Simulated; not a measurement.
The structure below was handed to an optimiser as a first guess. [OH2]+, start shape: linear.

```xyz
3

O      0.0000     0.0000     0.0000
H      0.0000     0.0000     1.0155
H      0.0000     0.0000    -1.0155
```
Charge +1, spin multiplicity 2.

Problem. Does this structure survive relaxation with PBE/cc-pVDZ, unrestricted, and what comes out?

Solution. After 3 energy evaluations the energy has fallen by 0.07 kcal/mol and the intended bonds are there, in a shape that is linear. The end point (D∞h): first-order saddle, 1284i cm⁻¹. The lowest imaginary mode moves mainly H2, H3. The symmetry of the start probably held the run here.
Pushed off the saddle, the structure relaxes by a further 21.9 kcal/mol and now the bonds are those of the previous point, in a shape that is bent, 107° (now against before: sorted bond angles differing by up to 73°). The end point (C2v): minimum.

Final distances O1–H2 1.023 Å, O1–H3 1.023 Å; angles at O1 107°.

At the end point <S²> = 0.75. At the first point: This linear structure has bending modes that are not degenerate, as happens for one component of a Π or Δ state; one real determinant describes such a state only in part. At the first point: The multiplicity was held at 2, that of the ion's ground state; other spin states were not compared. Bonds are judged by distance (1.2 times the sum of covalent radii, 1.32 for bridging hydrogen, 1.5 where pieces are held stiffly; atoms across a flat four-ring of two O, N, S or halogen bridges, and doubly bridged s-block atoms, are not joined).

The first relaxation and Hessian took about 4 core-seconds (a rough figure).
